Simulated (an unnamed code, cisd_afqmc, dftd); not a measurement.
System: CH₄Si, charge 0, singlet. CH4Si (SMILES C=[SiH2]).
B3LYP-D3(BJ)/def2-TZVP minimum from the unnamed code:
```
Si
C 1 1.7009
H 2 1.0823 1 122.25
H 2 1.0823 3 115.51 1 180.00
H 1 1.4730 2 122.63 3 0.00
H 1 1.4730 5 114.74 2 -180.00
```

Property: enthalpy of formation at 298 K (by atomisation, with harmonic B3LYP-D3(BJ) thermal terms and the atoms' measured values of the G2/97 table; no spin-orbit terms), in kJ/mol. Radicals and triplets start from unrestricted determinants; spin-orbit coupling is neglected. Correlated methods leave the cores frozen. Rows without X2C or -DK are non-relativistic. AFQMC/CISD: phaseless, guided by CISD from CCSD amplitudes; bars are statistical, one sigma. Outlying blocks are dropped, and bars are widened where a walk drifts. Over all cases where full CI ran beside it in this data, AFQMC minus full CI had a median of +0.1 mEh and passed +0.4 mEh in a tenth of the cases. CBS(X,Y): correlation extrapolated as X^-3, Hartree-Fock from the larger set (Q,5: extrapolated as (X+1)exp(-9√X)). A bracket is a step between two methods taken in the basis named. Functionals run without relativity, which enters their misses. '+ core + X2C': CCSD(T) terms for core correlation (cc-pwCVTZ, 1s frozen past Ne) and scalar relativity (cc-pVTZ-DK). Where a partner has so few electrons that a lower coupled-cluster level is exact, that level stands in. The restricted determinant of CH4Si (C=[SiH2], singlet) is unstable towards broken spin symmetry in at least one set run.

```tsv
level	program	enthalpy of formation at 298 K (kJ/mol)	difference against the last row
PBE-D3(BJ)/def2-TZVPD	unnamed code + dftd3	180.3	-6.2
r2SCAN/def2-TZVPD	unnamed code	192.3	5.8
MP2/cc-pV(Q+d)Z	unnamed code	207.7	21.2
CCSD/cc-pV(Q+d)Z	unnamed code	232.8	46.3
CCSD/CBS(cc-pV(Q+d)Z,cc-pV(5+d)Z)	unnamed code	217.4	30.9
CCSD(T)/cc-pV(D+d)Z	unnamed code	335.5	149.0
CCSD(T)/cc-pV(Q+d)Z	unnamed code	205.3	18.8
CCSDT(Q)/cc-pV(D+d)Z	unnamed code	333.0	146.5
CCSDT(Q)/cc-pV(T+d)Z	unnamed code	235.1	48.6
CCSDTQ/cc-pV(D+d)Z	unnamed code	333.2	146.7
AFQMC/CISD/cc-pV(D+d)Z	cisd_afqmc	334.9 ± 1.1	148.4
CCSD(T)/CBS(cc-pV(Q+d)Z,cc-pV(5+d)Z) + [CCSDTQ - CCSD(T)]/cc-pV(D+d)Z + core + X2C	unnamed code	185.4	-1.1
CCSD(T)/CBS(cc-pV(Q+d)Z,cc-pV(5+d)Z) + [CCSDT(Q) - CCSD(T)]/cc-pV(T+d)Z + [CCSDTQ - CCSDT(Q)]/cc-pV(D+d)Z + core + X2C	unnamed code	186.5	0.0
```
